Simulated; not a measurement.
Valence configurations of Cm II (all share [Rn]). All-electron calculation, scalar-relativistic Kohn-Sham, BLYP, spin-polarised, spherical densities, finite nucleus; open shells are filled with parallel spins first (spin-orbit coupling, left out, can overturn this in heavy ions); Fermi nuclear charge, rms radius 5.8153 fm. Program: a radial shooting solver on a logarithmic mesh with Libxc functionals. Energies are relative to 5f7 7s2; eigenvalues in eV for spin up.

| valence | E (eV) | moment (Bohr magnetons) | e(5f) | e(6d) | e(7p) | e(7s) |
|---|---|---|---|---|---|---|
| 5f7 7s2 | 0.000 | 7 | -15.755 | - | - | -10.602 |
| 5f8 7s1 | -0.134 | 7 | -10.395 | - | - | -9.488 |
| 5f9 | 3.217 | 5 | -6.169 | - | - | - |
| 5f7 7p2 | 9.035 | 9 | -18.596 | - | -7.464 | - |
| 5f5 6d2 7s2 | 19.209 | 7 | -23.880 | -11.516 | - | -11.941 |
| 5f7 6d1 7s1 | 1.003 | 9 | -14.286 | -8.277 | - | -10.277 |
| 5f6.5 7s2 7p0.5 | 5.658 | 7 | -19.289 | - | -6.631 | -11.754 |
| 5f5.5 6d1 7s2 7p0.5 | 15.748 | 7 | -23.400 | -11.966 | -6.926 | -12.429 |
| 5f7 7s1 7p1 | 4.010 | 9 | -17.164 | - | -6.810 | -11.781 |
| 5f6 6d2 7s1 | 8.403 | 9 | -18.161 | -9.462 | - | -10.932 |

NIST lists [Rn] 5f7 7s2 as the ground configuration; this level of theory puts 5f8 7s1 lower, by 0.134 eV. The energies are those of spherical high-spin densities, not of single terms.

Time and hardware: 10 timed runs behind this took 0.38 to 0.4 s of wall time each (median 0.39 s), on one thread (processor not recorded).
